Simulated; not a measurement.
The numbers below are computed, except where a source is named.
Q: Coherent X-ray form factor from a spherical all-electron density. Code: a radial shooting solver on a logarithmic mesh with Libxc functionals. Model: scalar-relativistic Kohn-Sham, PBE, spin-polarised, spherical densities, finite nucleus; Fermi nuclear charge, rms radius of each element as measured or else 0.836 A^(1/3) + 0.57 fm.

sin(theta)/lambda (1/angstrom),f0 (electrons)
0.05,86.209
0.1,83.972
0.15,80.649
0.2,76.700
0.25,72.556
0.3,68.525
0.4,61.357
0.5,55.403
0.6,50.305
0.8,41.864
1,35.364
1.25,29.159
1.5,24.268
2,17.612

The species is in the configuration that NIST lists as its ground one. Which atom or ion scatters so?

A: The uranium ion U5+, [Rn] 5f1. Extrapolating in s^2 from the first two rows gives f0(0) = 87.0, near the electron count 87; among species with that count, the fall with angle is slower the higher Z, and the table is that of Z = 92; from so few rows the species is fixed only to a neighbour or two.

Cost: the calculation behind this took 0.34 s on one thread (processor not recorded).
